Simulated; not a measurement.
The actinium ion Ac+, configuration [Rn] 7s2.

Method: Dirac Kohn-Sham, PBEsol, spin-unpolarised, spherical densities, point nucleus; speed of light set to 205.554 atomic units (1.5 times the physical value, a model run); computed with a radial shooting solver on a logarithmic mesh with Libxc functionals.

Energy parts (eV):
| part | energy |
|---|---|
| total | -667073.88 |
| kinetic | 714463.90 |
| electron-nucleus | -1626110.87 |
| Hartree | 256023.14 |
| exchange-correlation | -11450.04 |

Orbitals (lengths in bohr, moments of r in powers of bohr; <r^-3> diverges for s and p1/2; r(90%) holds 90 % of the orbital's charge):
orbital,occ.,eigenvalue (eV),r(90%),<r^2>,<r^-3>
1s1/2,2,-98738.69,0.0287,0.0003434,-
2s1/2,2,-17479.45,0.103,0.005201,-
2p1/2,2,-16870.78,0.0905,0.003741,-
2p3/2,4,-15666.73,0.0958,0.004256,27780
3s1/2,2,-4357.803,0.246,0.03234,-
3p1/2,2,-4069.742,0.238,0.02940,-
3p3/2,4,-3797.722,0.248,0.03204,6473
3d3/2,4,-3289.804,0.223,0.02425,1163
3d5/2,6,-3222.812,0.226,0.02498,1047
4s1/2,2,-1080.150,0.519,0.1490,-
4p1/2,2,-950.1188,0.525,0.1499,-
4p3/2,4,-881.0079,0.545,0.1620,1653
4d3/2,4,-652.5070,0.557,0.1629,272.9
4d5/2,6,-637.1525,0.564,0.1670,243.0
4f5/2,6,-329.0063,0.581,0.1638,59.66
4f7/2,8,-324.9106,0.584,0.1659,58.04
5s1/2,2,-236.5436,1.08,0.6555,-
5p1/2,2,-187.7679,1.14,0.7226,-
5p3/2,4,-172.1876,1.19,0.7822,372.2
5d3/2,4,-93.4602,1.38,1.020,49.45
5d5/2,6,-90.7097,1.40,1.048,43.78
6s1/2,2,-42.6240,2.42,3.260,-
6p1/2,2,-29.1059,2.76,4.138,-
6p3/2,4,-26.5689,2.89,4.535,60.07
7s1/2,2,-8.7945,5.89,19.16,-

The highest occupied level is 7s1/2 at -8.794 eV. The density falls to 0.001 e/bohr^3 at r = 5.29 bohr.

The run behind this took 0.15 s on one thread (processor not recorded).
